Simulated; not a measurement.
Species: the boron ion B3+. Configuration: [He].

Method: Dirac Kohn-Sham, RPBE, spin-unpolarised, spherical densities, finite nucleus; Fermi nuclear charge, rms radius 2.406 fm; computed with a radial shooting solver on a logarithmic mesh with Libxc functionals.

Energy parts (hartree):
| part | energy |
|---|---|
| total | -22.03819 |
| kinetic | 22.00715 |
| electron-nucleus | -46.89318 |
| Hartree | 5.78885 |
| exchange-correlation | -2.94101 |

Orbitals (lengths in bohr, moments of r in powers of bohr; <r^-3> diverges for s and p1/2):
[
 {"orbital": "1s1/2", "occ.": "2", "eigenvalue (hartree)": "-8.51450", "<r^-3>": "-", "<r^4>": "0.05464", "small-component weight": "2.93e-04"}
]

The highest occupied level is 1s1/2 at -231.69 eV. Summed over all electrons, <r^2> = 0.2881 bohr^2, which gives a Langevin (diamagnetic) susceptibility term of -0.228 x 10^-6 cm^3/mol. The density falls to 0.001 e/bohr^3 at r = 1.23 bohr. The electron density at the nucleus is 71.03 e/bohr^3. For comparison, the ionisation energy in NIST's Atomic Spectra Database is 259.37 eV (theoretical). In exact Kohn-Sham theory the highest level is minus the ionisation energy, but local and semilocal functionals leave it too shallow, through self-interaction and a potential that decays too fast; potentials with the right tail come closer.

Cost: the run behind this took 0.03 s of wall time on one thread (processor not recorded).
